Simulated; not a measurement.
Consider the formal exchange of groups at the Si–Si bond: `C[SiH2][SiH](N)Cl` + `BC` → `BC[SiH](N)Cl` + `C[SiH3]`.

Gas-phase electronic energies from the program, PBE0-D4/def2-TZVP geometries. CCSD(T)/CBS adds triple-zeta CCSD(T) − MP2 to the extrapolated MP2 energy (def2 sets, frozen cores). This one scheme is used for every species. Functionals use def2-TZVPP. B3LYP here is the variant with VWN-RPA as its local correlation; programs differ in this. One conformer a species, not always the lowest.

`C[SiH2][SiH](N)Cl`:

Cartesian coordinates in Å:
```
C -0.360 2.233 -0.377
Si 0.127 0.792 0.715
Si -0.286 -1.253 -0.341
N 0.520 -2.509 0.486
Cl 0.322 -0.997 -2.326
H 0.167 2.179 -1.331
H -1.433 2.218 -0.581
H -0.117 3.184 0.102
H -0.606 0.831 2.012
H 1.587 0.835 1.024
H -1.712 -1.647 -0.442
H 1.477 -2.393 0.780
H 0.315 -3.474 0.280
```

`BC`:

Z-matrix (Å, degrees):
```
C
B 1 1.548
H 1 1.091 2 115.2
H 1 1.105 2 103.3 3 -114.8
H 1 1.091 2 115.2 3 130.4
H 2 1.199 1 120.9 3 -157.0
H 2 1.199 1 120.9 3 26.7
```

`BC[SiH](N)Cl`:

Cartesian coordinates in Å:
```
B 0.962 -1.364 1.242
C -0.248 -0.916 0.401
Si 0.182 0.649 -0.525
N -1.210 1.246 -1.304
Cl 1.015 1.977 0.840
H 1.874 -1.942 0.721
H 1.033 -1.114 2.409
H -1.145 -0.689 0.987
H -0.496 -1.608 -0.413
H 1.222 0.447 -1.556
H -1.115 1.965 -2.004
H -2.074 1.349 -0.797
```

`C[SiH3]`:

Cartesian coordinates in Å:
```
C 0.130 0.320 -0.925
Si -0.116 -0.286 0.828
H -0.322 -0.370 -1.641
H 1.193 0.405 -1.160
H -0.328 1.302 -1.063
H -1.566 -0.404 1.145
H 0.498 0.656 1.802
H 0.511 -1.623 1.015
```

```
             level  ΔE (kcal/mol)  difference from CCSD(T)/CBS
            PBE-D4           -2.8                          3.2
         r2SCAN-D4           -5.2                          0.8
           PBE0-D4           -3.8                          2.2
          B3LYP-D4           -4.7                          1.3
           ωB97X-V           -5.4                          0.6
           ωB97M-V           -7.0                         -1.0
            B2PLYP           -6.0                          0.0
               PBE           -2.9                          3.1
            r2SCAN           -5.3                          0.7
              PBE0           -3.9                          2.1
             B3LYP           -4.8                          1.2
     HF/def2-TZVPP           -6.9                         -0.9
    MP2/def2-TZVPP           -8.0                         -2.0
SCS-MP2/def2-TZVPP           -7.7                         -1.7
   CCSD/def2-TZVPP           -6.6                         -0.6
CCSD(T)/def2-TZVPP           -6.6                         -0.6
     HF/def2-QZVPP           -7.0                         -1.0
    MP2/def2-QZVPP           -7.7                         -1.7
SCS-MP2/def2-QZVPP           -7.4                         -1.4
      HF/CBS(def2)           -7.0                         -1.0
     MP2/CBS(def2)           -7.4                         -1.4
    CCSD/CBS(def2)           -6.1                         -0.1
       CCSD(T)/CBS           -6.0                            0
```

Largest T1 diagnostic among the species: 0.011.

From PBE to PBE0 (25 % exact exchange), in def2-TZVPP and without D4, ΔE moves by −1.0 kcal/mol.

CCSD(T)/CBS has its own doubt, a few kJ/mol and more with outer-core shells, so smaller differences from it don't rank the levels.

Wall-clock times of runs on species here (7 to 13 atoms): PBE-D4/def2-TZVPP single point (4 runs), 0.75 to 3.3 s each; B97M-V/def2-TZVPP single point (3 runs), 2.5 to 9 s each; B3LYP-D4/def2-TZVPP single point (4 runs), 0.9 to 7.5 s each; wB97M-V/def2-TZVPP single point (4 runs), 2.7 to 13 s each; PBE0-D4/def2-TZVP relaxation (4 runs), 2.9 to 72 s each; CCSD(T)/def2-TZVPP single point (4 runs), 3.9 s to 4 min each. They ran on 2 to 4 threads of AMD EPYC 7B13 or Arm Neoverse V2 (where recorded). Some hosts were shared, and the program was a development build.
